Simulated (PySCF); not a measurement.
C₆ coefficients of unlike pairs at UHF

Calculated with PySCF 2.14 from the dipole response of each species, C₆(A,B) = (3/π) ∫ α_A(iu) α_B(iu) du, in atomic units, from isotropic polarisabilities. For ions this is the dispersion term alone; charge-induced terms of lower order in 1/R come first.

```json
{"species": "Si", "configuration": "[Ne] 3s2 3p2 (3P)", "basis": "aug-cc-pV(D+d)Z (5s4p3d)", "relativity": "none", "α (bohr³)": "37.29", "C₆ (like pair)": "310.3"}
{"species": "Sb³⁺", "configuration": "[Kr] 4d10 5s2 (1S)", "basis": "aug-cc-pVQZ-PP with one added diffuse shell each of s, p, d, f, g type with ECP28MDF (8s8p6d4f3g)", "relativity": "core potential", "α (bohr³)": "12.12", "C₆ (like pair)": "56.46"}
{"species": "Zr³⁺", "configuration": "[Kr] 4d1 (2D)", "basis": "def2-TZVPPD with the def2 core potential (28 electrons) (6s4p3d2f1g)", "relativity": "core potential", "α (bohr³)": "5.387", "C₆ (like pair)": "22.12"}
{"species": "At⁺", "configuration": "[Xe] 4f14 5d10 6s2 6p4 (3P)", "basis": "def2-QZVPPD with the def2 core potential (60 electrons) (8s7p5d4f1g)", "relativity": "core potential", "α (bohr³)": "23.63", "C₆ (like pair)": "236.9"}
```

Question: Estimate C₆ for At⁺ with Sb³⁺.

Answer: The integral gives 115.5. The combination rule 2 C_A C_B / (C_A α_B/α_A + C_B α_A/α_B) gives 115.5 and the geometric mean 115.6.

No spin-orbit coupling is included, so At⁺, close to jj coupling, stand for model states.

The other pairs:

```tsv
pair	C₆
Zr³⁺, Si	69.13
At⁺, Zr³⁺	69.78
Zr³⁺, Sb³⁺	33.81
At⁺, Si	256.7
Sb³⁺, Si	126.6
```
